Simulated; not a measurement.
Results of a calculation; reference values are marked as such.
Task: These are the eigenvalues of the occupied orbitals of an atom or ion with whole-number occupations (hartree). Level of theory: scalar-relativistic Kohn-Sham, PBE, spin-polarised, spherical densities, finite nucleus; Fermi nuclear charge, rms radius of each element as measured or else 0.836 A^(1/3) + 0.57 fm (a radial shooting solver on a logarithmic mesh with Libxc functionals).

orbital  eigenvalue
1s down   -5651.771
1s up     -5651.771
2s up     -1107.208
2s down   -1107.208
2p up     -877.3868
2p down   -877.3865
3s up     -290.4817
3s down   -290.4753
3p up     -228.2543
3p down   -228.2474
3d up     -183.4810
3d down   -183.4755
4s up     -79.86350
4s down   -79.85949
4p up     -59.63816
4p down   -59.63490
4d up     -42.57155
4d down   -42.56784
4f up     -25.65234
4f down   -25.64633
5s up     -19.94257
5s down   -19.92457
5p up     -13.39560
5p down   -13.37307
5d up      -7.45883
5d down    -7.43371
6s up      -4.16927
6s down    -4.14960
6p up      -2.59893
6p down    -2.58560
5f up      -2.03868
5f down    -2.01493

Which element is it, and in what charge state? The configuration may be excited. Open shells, if any, are filled with parallel spins first.

Result: Z = 103, lawrencium, charge +4: Lr4+ in [Rn] 5f13. The list shows which subshells hold electrons but not how many an open one holds; the 1s level, -5651.8 hartree, gives Z - s = 106.3 by -(Z - s)^2/2, which with screening and relativity narrows Z to a few neighbours, and the depths of the outer levels then fix element, charge and occupations together.

Timing: the run behind this took 0.44 s (wall time) on one thread (processor not recorded).
